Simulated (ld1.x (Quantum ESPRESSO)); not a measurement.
**Logarithmic derivatives: carbon (C), ultrasoft**

- Element: carbon
- Generator: ld1.x (Quantum ESPRESSO) 7.5
- Type: ultrasoft
- Functional: LDA (PZ)
- Relativity: scalar-relativistic
- Frozen core: [He]
- Valence charge: 4
- Reference configuration: 2s2 2p2
- Partial waves: 2s (bound): rcut 1.05, rcutus 1.45 bohr; 2s channel at 2.25 Ry: rcut 1.05, rcutus 1.45 bohr; 2p (bound): rcut 2.30, rcutus 2.90 bohr; 2p channel at 1.35 Ry: rcut 2.30, rcutus 2.90 bohr; 3d channel at 0.1 Ry: rcut 2.35, rcutus 2.85 bohr; 3d channel at 2.15 Ry: rcut 2.35, rcutus 2.85 bohr
- Local potential: all-electron potential smoothed inside 2.70 bohr (lloc = -1)
- Core correction: Bessel-smoothed model core inside 1.20 bohr
- Augmentation charge: PSQ, inside the norm-conserving radii

The phase is arctan(r·u′/u) with u = r·R(r), unwrapped; energies in Ry, scanned from -3 to 5 Ry. A pole is an energy at which the radial function vanishes at the test radius. The pseudo phase is shifted by a multiple of π to meet the all-electron one at the reference energy, and phase errors are pseudo minus all-electron; the curves can meet again beyond the range given. Levels narrower than the energy grid can be missing from the lists of poles.

Q: For each channel, where are the poles, and over which energies does the pseudopotential scatter like the atom?

A:

| channel | radius (bohr) | reference energy (Ry) | poles, all-electron | poles, pseudo | unbroken range about the reference energy with phases within 0.05 rad | phase error 1 Ry above the reference energy (rad) |
| --- | --- | --- | --- | --- | --- | --- |
| s | 3.17 | -1.00 | -0.88, 2.77 | -0.88, 2.77 | below 4.9 | -0.001 |
| p | 3.17 | -0.40 | -0.22, 2.85 | -0.21, 3.17 | below 3.3 | +0.019 |
| d | 3.17 | 0.10 | 2.11 | 2.11 | below 3.7 | +0.001 |

The ghost test of this file was not conclusive. Its overlap operator is not positive definite in a basis up to 400 Ry (lowest eigenvalue s -0.17), so the file is unfit for use: the generalised eigenproblem breaks down once the basis is large enough, and its test numbers describe a broken file.

Phases in the d channel:

| E (Ry) | all-electron | pseudo |
| --- | --- | --- |
| -3.00 | 1.398 | 1.398 |
| -2.52 | 1.384 | 1.384 |
| -2.04 | 1.367 | 1.367 |
| -1.56 | 1.343 | 1.343 |
| -1.08 | 1.310 | 1.310 |
| -0.60 | 1.258 | 1.258 |
| -0.12 | 1.160 | 1.160 |
| 0.36 | 0.909 | 0.909 |
| 0.84 | -0.167 | -0.166 |
| 1.32 | -1.228 | -1.228 |
| 1.80 | -1.487 | -1.487 |
| 2.28 | -1.609 | -1.609 |
| 2.76 | -1.712 | -1.711 |
| 3.24 | -1.867 | -1.862 |
| 3.72 | -2.397 | -2.329 |
| 4.20 | -4.058 | -3.937 |
| 4.68 | -4.468 | -4.425 |

Time and hardware: the calculation behind this took 2.7 s of wall time on one thread (processor not recorded).
